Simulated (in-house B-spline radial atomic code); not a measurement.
Ionisation energies along the 105-electron series, configuration 1s2 2s2 2p6 3s2 3p6 3d10 4s2 4p6 4d10 4f14 5s2 5p6 5d10 5f14 6s2 6p6 6d3/2(4) 6d5/2(1), as differences of self-consistent energies. Dirac energy differences include first-order Breit, QED and recoil terms. NIST's values go from ground level to ground level; the uncertainty of those that are theory runs from under 0.1 % in few-electron ions to several per cent in heavy many-electron ones. Computed with a radial B-spline atomic code at the basis-set limit: Dirac-Hartree-Fock, jj configuration that fills j = l - 1/2 first, finite nuclei.

For ions that NIST doesn't list, the configuration is carried over from the isoelectronic series.

A number in brackets counts the electrons of a j subshell.

```csv
ion,configuration after,ionisation energy (eV),IE/(q+1)² (eV),-ε less Coulomb ΔSCF (eV),Breit and QED recoil part (eV),tabulated value (eV),tabulated kind,computed minus tabulated (eV)
Mt4+,[Rn] 5f14 6d3/2(4),49.16,1.9663,0.5824,0.019832,50,tabulated theory,-0.84
Ds5+,[Rn] 5f14 6d3/2(4),64.35,1.7875,0.56509,0.017852,65,tabulated theory,-0.65
Rg6+,[Rn] 5f14 6d3/2(4),80.68,1.6466,0.55313,0.014688,-,-,-
Cn7+,[Rn] 5f14 6d3/2(4),98.09,1.5327,0.54462,0.010411,-,-,-
Fl9+,[Rn] 5f14 6d3/2(4),135.95,1.3595,0.53392,-0.0012756,-,-,-
Mc10+,[Rn] 5f14 6d3/2(4),156.35,1.2921,0.53059,-0.0086416,-,-,-
Lv11+,[Rn] 5f14 6d3/2(4),177.68,1.2339,0.52815,-0.01701,-,-,-
Ts12+,[Rn] 5f14 6d3/2(4),199.93,1.183,0.52639,-0.026385,-,-,-
Og13+,[Rn] 5f14 6d3/2(4),223.09,1.1382,0.52518,-0.036771,-,-,-
```

Run times: 18 timed runs behind this took 1.1 to 2 s of wall time each (median 1.6 s), on one thread (processor not recorded).
